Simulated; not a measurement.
The gradient vanishes at this geometry of C2H5Al (point group Cs).

```xyz
8

C     -0.0578    -0.1156    -0.1049
C     -1.4187     0.2449    -0.0951
Al     1.7625    -0.4432     0.0064
H     -1.1534     1.0809     0.6311
H     -1.8639     0.7536    -0.9729
H     -2.1553    -0.3841     0.4428
H      2.2943    -1.6659    -0.8664
H      2.5922     0.5295     0.9591
```
Charge 0, spin multiplicity 1.

Minimum or saddle, according to PBE/def2-TZVP, restricted?

Minimum. Vibrational wavenumbers (cm⁻¹): 123, 163, 315, 358, 462, 558, 588, 678, 1022, 1163, 1201, 1388, 1458, 1868, 1878, 2735, 2883, 2914. Another start of this set ends 300.2 kJ/mol lower at this level (C[CH2][Al]; Cs). The multiplicity was held at 1; other spin states were not compared, and one may lie lower.
